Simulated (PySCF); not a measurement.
Radial density of Po+ (polonium, charge +1)

M06-L, [Xe] 4f14 5d10 6s1 6p4, high-spin 4P determinant (an excited configuration). All numbers are calculated (PySCF 2.14, scalar relativity through the core potential, in aug-cc-pwCVTZ-PP with ECP60MDF). This is the valence pseudo-density: the core potential removes the inner electrons and smooths the orbitals near the nucleus.

| r (bohr) | 4πr²ρ (e/bohr) | 4πr²(ρα − ρβ) |
| --- | --- | --- |
| 0.00563 | 2.341e-05 | 0.0000 |
| 0.00948 | 5.980e-05 | 0.0000 |
| 0.0159 | 0.0001309 | 0.0000 |
| 0.0268 | 0.0002201 | 0.0000 |
| 0.0451 | 0.0003033 | 0.0000 |
| 0.0758 | 0.0003944 | 0.0000 |
| 0.128 | 0.001699 | 0.0001 |
| 0.215 | 0.02213 | 0.0008 |
| 0.361 | 0.6562 | 0.0283 |
| 0.607 | 12.47 | 0.3663 |
| 1.02 | 20.50 | -0.0487 |
| 1.72 | 5.587 | 1.5018 |
| 2.89 | 1.804 | 0.9655 |
| 4.86 | 0.1253 | 0.0428 |
| 8.17 | 0.0002555 | 0.0001 |

Energies and moments cover only the electrons outside the core potential. Spin-orbit coupling is strong in this species (close to jj coupling), so the high-spin LS determinant is a model state, not a physical level.

(1) Where is the radial spin density 4πr²(ρα − ρβ) most negative, and why is it negative at all?

Answers

(1) Around r = 1.02 bohr, down to -0.0487 e/bohr: exchange with the open shell polarises the paired shells in an unrestricted calculation.
